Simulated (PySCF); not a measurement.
Se(OH)(OSiH3) (H₄O₂SeSi), SMILES O[Se]O[SiH3]. Atoms are numbered in the order given.

```xyz
8

Se    -0.1715     0.7449     0.5834
O     -1.8850     0.1500     0.4961
H     -2.1440     0.2073    -0.4472
O      0.7769    -0.7943     0.2444
Si     0.9798    -1.1752    -1.4053
H     -0.3551    -1.2307    -2.1035
H      1.6249    -2.5295    -1.4325
H      1.8516    -0.1660    -2.1011
```
Charge 0, spin multiplicity 1.

Geometry optimised at PBE-D3(BJ)/def2-SVP. One conformer was computed; it need not be the lowest.

These are HF/def2-TZVP (PySCF) values and carry that method's errors.

ESP charges are fitted to the potential on shells at 1.4 to 2.0 van der Waals radii. Atomic charges (e):

```csv
atom,IAO,meta-Löwdin,ESP fit,Löwdin,Mulliken
Se1,0.76,0.73,0.24,0.48,0.46
O2,-0.73,-0.70,___,-0.35,-0.57
H3,0.37,0.35,0.39,0.16,0.36
O4,-0.87,-0.83,___,-0.29,-0.58
Si5,1.04,0.89,0.40,0.19,0.49
H6,-0.20,-0.16,___,-0.07,-0.07
H7,-0.17,-0.13,___,-0.06,-0.05
H8,-0.19,-0.15,___,-0.06,-0.05
```

Task: Fill in the missing entries. (Estimate from the structure and the level; the computed values follow.)

Result: 
- O2, ESP fit: -0.49
- O4, ESP fit: -0.31
- H6, ESP fit: -0.09
- H7, ESP fit: -0.06
- H8, ESP fit: -0.08

Task: Give the Mayer and Wiberg (Löwdin basis) orders of the bonds. (An estimate is asked for; the answer gives what the named calculation found.)

Result: 
| bond | Mayer | Wiberg |
|---|---|---|
| Se1–O2 | 0.96 | 1.49 |
| O2–H3 | 0.87 | 1.06 |
| Se1–O4 | 0.89 | 1.37 |
| O4–Si5 | 0.96 | 1.51 |
| Si5–H6 | 0.96 | 0.97 |
| Si5–H7 | 0.97 | 0.97 |
| Si5–H8 | 0.97 | 0.98 |
